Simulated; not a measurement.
Z-matrix (Å, degrees):
```
Si
B 1 2.501
As 1 2.382 2 97.4
C 1 1.985 2 36.9 3 49.9
H 1 1.486 2 82.3 3 -116.4
H 1 1.484 2 124.2 3 135.4
H 2 1.200 1 99.8 3 -165.9
H 2 1.196 1 108.9 3 66.6
O 3 1.827 1 77.0 2 26.1
H 3 1.538 1 89.1 2 -71.1
H 4 1.096 1 104.1 2 119.9
```

Total charge 0; spin multiplicity 1.

Question: List the ωB97M-V/def2-TZVPP orbital energies in eV. (Best estimate.)

Answer: The calculation gave: Occupied: -11605.58, -1807.80, -1473.63, -1314.92, -1314.89, -1314.86, -526.24, -282.65, -196.04, -187.41, -148.86, -142.20, -142.09, -141.99, -103.00, -102.95, -102.94, -48.57, -48.52, -48.46, -48.37, -48.34, -31.01, -22.06, -20.57, -16.83, -16.81, -15.57, -14.36, -13.57, -12.67, -11.85, -11.66, -10.42, -10.22, -9.15. Lowest empty: 0.47, 0.81, 1.50, 1.77, 2.70, 2.95, 3.35, 3.51.

Wall-clock time of a run on this molecule (11 atoms): wB97M-V/def2-TZVPP single point, 9 s. It ran on 4 threads of Intel Xeon Platinum 8581C. The host was shared with other jobs. The program was a development build.
